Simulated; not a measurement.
Reactions of C₃H₉NSi (`CC(=N)C[SiH3]`).

Program: an electronic-structure code. Geometries: PBE0-D4/def2-TZVP. ΔE: electronic, gas phase. CBS: MP2 limit from def2 TZ/QZ plus the TZ coupled-cluster correction, frozen cores. This one scheme is used for every species, atoms too. DFT in def2-TZVPP. Open shells (•) are unrestricted, without spin–orbit coupling. Spin–orbit coupling would lower the free atoms: a little for C, Si. Each species was taken in one conformer, which may not be the lowest.

```
                                                                    reaction  HF/CBS(def2) (kJ/mol)  ωB97X-V (kJ/mol)  MP2/CBS(def2) (kJ/mol)  CCSD(T)/CBS(def2) (kJ/mol)
                                           `CC(=N)C[SiH3]` → `CC([SiH3])C=N`                     32                31                      30                          29
                                           `CC(=N)C[SiH3]` → `C=C([SiH3])NC`                     70                66                      66                          66
                           `CC(=N)C[SiH3]` + `C=N` → `C=NC(C)=N` + `C[SiH3]`                    -18               -16                     -13                         -11
`CC(=N)C[SiH3]` + `[OH][Al]([F])[SH]` → `[F][Al]([SH])[O][SiH3]` + `CC(C)=N`                   -146              -113                    -112                        -113
                           `CC(=N)C[SiH3]` + `CCN` → `CCN[SiH3]` + `CC(C)=N`                    -63               -49                     -50                         -49
                        `CC(=N)C[SiH3]` → `[CH2]` (triplet) + `CC(=N)[SiH3]`                    321               479                     484                         467
                                    `CC(=N)C[SiH3]` → 3 C• + 9 H• + N• + Si•                   3849              5246                    5262                        5222
                                         `CC(=N)C[SiH3]` → `C/C(N)=C\[SiH3]`                      7                 7                       2                           6
                                      `CC(=N)C[SiH3]` → `CC(C)=N` + `[SiH2]`                    208               242                     254                         232
                                           `CC(=N)C[SiH3]` → `CCC(=N)[SiH3]`                     37                37                      39                          35
```

Largest T1 diagnostic: 0.014, for `[SiH2]`.

Wall-clock times of runs on species here (3 to 14 atoms): PBE0-D4/def2-TZVPP single point (16 runs), 0.25 to 10 s each; wB97X-V/def2-TZVPP single point (16 runs), 0.7 to 18 s each; PBE0-D4/def2-TZVP relaxation (16 runs), 1.3 s to 1.7 min each; PBE0-D4/def2-TZVP vibrational analysis (12 runs), 0.9 s to 5 min each; CCSD(T)/def2-TZVPP single point (16 runs), 0.35 s to 7.9 min each. They ran on 2 to 4 threads of various AMD EPYC, Arm Neoverse and Intel Xeon processors (where recorded). Some hosts were shared, so the times are rough. The program was a development build.
